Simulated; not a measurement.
**What each rung costs, and what it gives**

Saddle point of C₂H₁₀OSi, closed shell (C₂H₈OSi (C[SiH](C)O) + H₂ → C₂H₈Si (C[SiH2]C) + H₂O; bonds formed: Si1–H7, O2–H6; bonds broken: Si1–O2, H6–H7), PBE0-D4/def2-TZVP structure:

Si1  (-0.155, 0.234, -0.074)
O2  (0.615, 1.863, 0.553)
C3  (-0.956, -1.020, 1.067)
C4  (0.519, -0.355, -1.711)
H5  (-1.359, 1.061, -0.473)
H6  (1.274, 1.077, 0.951)
H7  (1.385, -0.072, 0.746)
H8  (0.089, 2.391, 1.167)
H9  (-1.132, -0.574, 2.050)
H10  (-1.928, -1.326, 0.670)
H11  (-0.323, -1.897, 1.212)
H12  (-0.300, -0.630, -2.382)
H13  (1.080, 0.453, -2.188)
H14  (1.192, -1.206, -1.589)
(Å)

Barriers are electronic and count from the start structure reached by relaxing down the imaginary mode.

Computed with an electronic-structure code (basis: as named in each row); correlated methods freeze the cores. B3LYP uses VWN-RPA correlation. Extrapolation: Hartree–Fock as exp(−7.88 √X), correlation as X^−2.97.

Times are rough, for one single point on 8 threads of a shared host (Intel Xeon 6975P-C).

The estimate by CCSD(T) at an estimated basis limit (MP2 extrapolated from triple and quadruple zeta, plus CCSD(T) − MP2 in triple zeta) is 2.522 eV.

```
      method       basis  time (s)  barrier (eV)  method less estimate
          HF      STO-3G   under 1         3.602                 1.080
      PBE-D4      STO-3G   under 1         1.948                -0.574
       SPW92    def2-SVP   under 1         1.573                -0.948
    B3LYP-D4       6-31G   under 1         2.301                -0.220
      PBE-D4    def2-SVP   under 1         1.934                -0.587
     PBE0-D4    def2-SVP   under 1         2.109                -0.412
       SPW92  def2-TZVPP   under 1         1.752                -0.770
      PBE-D4  def2-TZVPP   under 1         2.115                -0.407
     BLYP-D4  def2-TZVPP   under 1         2.368                -0.154
    B3LYP-D4  def2-TZVPP   under 1         2.466                -0.055
    BHLYP-D4  def2-TZVPP   under 1         2.650                 0.128
     wB97M-V    def2-SVP         1         2.195                -0.327
     PBE0-D4  def2-TZVPP         1         2.272                -0.249
CAM-B3LYP-D4  def2-TZVPP         1         2.483                -0.038
   r2SCAN-D4  def2-TZVPP         1         2.316                -0.206
  r2SCAN0-D4  def2-TZVPP         1         2.403                -0.119
     CCSD(T)    def2-SVP         2         2.414                -0.108
      B2PLYP  def2-TZVPP         2         2.523                 0.001
    PBE-QIDH  def2-TZVPP         2         2.428                -0.094
  RPA on PBE  def2-TZVPP         2         2.513                -0.008
      B97M-V  def2-TZVPP         2         2.360                -0.161
     wB97X-V  def2-TZVPP         2         2.462                -0.059
     wB97M-V  def2-TZVPP         2         2.416                -0.105
         MP2  def2-QZVPP         8         2.520                -0.001
     CCSD(T)  def2-TZVPP        24         2.516                -0.006
```

All methods are single points on the PBE0-D4 structures.

No T1 diagnostic of these runs exceeds 0.011.
